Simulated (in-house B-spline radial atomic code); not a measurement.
# Cm⁵⁺: [Rn] 5f5

Level of theory: Dirac-Kohn-Sham wB97X, spherical fractional occupations, exact exchange averaged over the configuration, Fermi nucleus of rms radius 5.81532 fm; calculated with an all-electron radial atomic-structure program (B-spline basis).

Screening seen three ways: the hydrogenic charge with the same mean radius, Z_r = [3n² - l(l+1)]/(2<r>), the one with the same energy, Z_e = n√(-2ε), and Slater's rules. Values are occupation-weighted means over j. An effective charge above Z reflects the relativistic contraction of the inner shells.

```tsv
shell	electrons	ε (eV)	<r> (bohr)	Z_r	Z_e	Slater
1s	2	-128560	0.01281	117.10	97.21	95.70
2s	2	-24494	0.0529	113.42	84.86	91.85
2p	6	-20517	0.04974	100.52	77.66	91.85
3s	2	-6332.4	0.138	97.85	64.72	84.75
3p	6	-5217	0.1421	87.96	58.75	84.75
3d	10	-4118.2	0.1312	80.05	52.19	74.85
4s	2	-1710.6	0.2986	80.37	44.85	68.25
4p	6	-1339.8	0.321	71.65	39.69	68.25
4d	10	-932.36	0.335	62.68	33.11	56.85
4f	14	-538.12	0.3278	54.92	25.16	45.45
5s	2	-441.1	0.6142	61.05	28.47	38.35
5p	6	-321.56	0.6869	53.13	24.31	38.35
5d	10	-185.78	0.8005	43.10	18.48	24.85
6s	2	-115.7	1.311	41.19	17.50	14.00
6p	6	-83.121	1.547	34.25	14.83	14.00
5f	5	-67.29	1.102	28.58	11.12	16.60
```

The least bound orbital is 5f7/2 at -66.59 eV, while the most diffuse is 6p3/2 (<r> = 1.609 bohr against 1.111 bohr): energy order and size order differ.

Spin-orbit splittings of the orbital energies (j = l + 1/2 above j = l - 1/2 when positive): 2p 4739 eV, 3p 1106 eV, 3d 218.6 eV, 4p 295.2 eV, 4d 53.57 eV, 4f 14.44 eV, 5p 73.69 eV, 5d 11.18 eV, 6p 14.36 eV, 5f 1.628 eV.

For the 1s electron the small component carries 14.1 % of the norm, the zero-frequency Breit interaction raises the level by 594.2 eV, self-energy by 417.7 eV, and vacuum polarisation lowers it by 111.1 eV.

Run time: the calculation behind this needed 6.9 s of wall time on one thread (processor not recorded).
